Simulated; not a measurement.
`CB(S)S` + `B[SiH](O)[SiH3]` → `OB(S)S` + `B[SiH](C)[SiH3]`  (redistribution)

Calculated with an electronic-structure code (gas phase, PBE0-D4/def2-TZVP geometries, no zero-point term in ΔE). CCSD(T)/CBS is the MP2 limit (def2-TZVPP, def2-QZVPP) plus CCSD(T) − MP2 in def2-TZVPP, frozen cores. This one scheme is used for every species. DFT in def2-TZVPP. One conformer a species, not always the lowest.

```csv
level,ΔE (kJ/mol),difference from CCSD(T)/CBS
PBE-D4,-26.2,-6.1
r2SCAN-D4,-23.8,-3.7
HF/def2-TZVPP,-16.6,3.5
CCSD/def2-TZVPP,-21.6,-1.5
CCSD(T)/def2-TZVPP,-23.0,-2.9
MP2/def2-QZVPP,-19.9,0.2
SCS-MP2/def2-QZVPP,-18.3,1.8
HF/CBS(def2),-15.6,4.5
MP2/CBS(def2),-19.0,1.1
CCSD/CBS(def2),-18.7,1.4
CCSD(T)/CBS,-20.1,0
```

Largest T1 diagnostic among the species: 0.014.

In def2-TZVPP, CCSD(T) changes the Hartree–Fock value by −6.5 kJ/mol (the triples alone add −1.4 kJ/mol) and MP2 changes it by −5.4 kJ/mol.

CCSD(T)/CBS has its own doubt, a few kJ/mol and more with outer-core shells, so smaller differences from it don't rank the levels.

Wall times of runs on species here (7 to 13 atoms): PBE-D4/def2-TZVPP single point (4 runs), 2.2 to 6 s each; PBE0-D4/def2-TZVP vibrational analysis (2 runs), 2.6 to 2.7 min each. They ran on 2 to 4 threads of various AMD EPYC and Arm Neoverse processors. The hosts were shared with other jobs. The program was a development build.
